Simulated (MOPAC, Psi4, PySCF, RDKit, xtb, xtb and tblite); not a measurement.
Two geometries of C7H10SSi, SMILES SC[SiH2]c1ccccc1, relaxed at GFN2-xTB with one dihedral held; other torsions can differ between them too.

Structure A

```
19

S     -4.3457    -0.5974     0.1763
C     -2.5474    -0.7799     0.4296
Si    -2.0404    -0.1753     2.1622
C     -0.1900    -0.4214     2.4112
C      0.3885    -0.0109     3.6092
C      1.7413    -0.1693     3.8437
C      2.5477    -0.7461     2.8761
C      1.9914    -1.1610     1.6785
C      0.6361    -0.9992     1.4513
H     -4.4643     0.6317     0.6732
H     -2.0472    -0.2458    -0.3774
H     -2.3640    -1.8436     0.2954
H     -2.8137    -0.9220     3.1592
H     -2.3785     1.2553     2.2466
H     -0.2373     0.4395     4.3662
H      2.1696     0.1563     4.7807
H      3.6056    -0.8716     3.0555
H      2.6151    -1.6118     0.9199
H      0.2139    -1.3277     0.5122
```

Structure B

```
19

S     -4.3301    -0.5994     0.1297
C     -2.5412    -0.7865     0.4537
Si    -1.7902     0.7380     1.3081
C      0.0490     0.4629     1.6009
C      0.7868     1.4648     2.2257
C      2.1400     1.3160     2.4643
C      2.7861     0.1526     2.0790
C      2.0698    -0.8552     1.4566
C      0.7153    -0.6990     1.2212
H     -4.5049     0.6188     0.6359
H     -2.0799    -0.9799    -0.5137
H     -2.4384    -1.6852     1.0600
H     -2.4962     0.9419     2.5813
H     -2.0112     1.9034     0.4397
H      0.2866     2.3738     2.5276
H      2.6935     2.1063     2.9507
H      3.8436     0.0325     2.2637
H      2.5680    -1.7650     1.1538
H      0.1678    -1.4935     0.7343
```

Which is lower in energy at the level Psi4 1.11 with PBE0-D3(BJ)/def2-SVP // GFN2-xTB, and by how much?

A is lower, by 1.09 kcal/mol (dihedral H10–S1–C2–Si3: 45° in A, 0° in B).

E(B) − E(A) in kcal/mol at the other levels, on the same two geometries: GFN2-xTB (xtb and tblite) 0.79; MMFF94 // GFN2-xTB (RDKit) 1.69; PBE0/def2-SVP // GFN2-xTB (Psi4) 1.10; PBE/def2-SVP // GFN2-xTB (Psi4) 1.11; PBE-D3(BJ)/def2-SVP // GFN2-xTB (Psi4) 1.10; UFF // GFN2-xTB (RDKit) 1.77; AM1, restricted, heats of formation // GFN2-xTB (MOPAC) 0.70; PM7, restricted, heats of formation // GFN2-xTB (MOPAC) 1.13; GFN1-xTB // GFN2-xTB (xtb) 0.60; restricted B3LYP/6-31G*, spherical d, density fitting // GFN2-xTB (PySCF) 0.88; restricted MP2 (frozen core)/6-31G*, spherical d // GFN2-xTB (PySCF) 1.09.

MMFF94 has few fitted parameters for silicon.
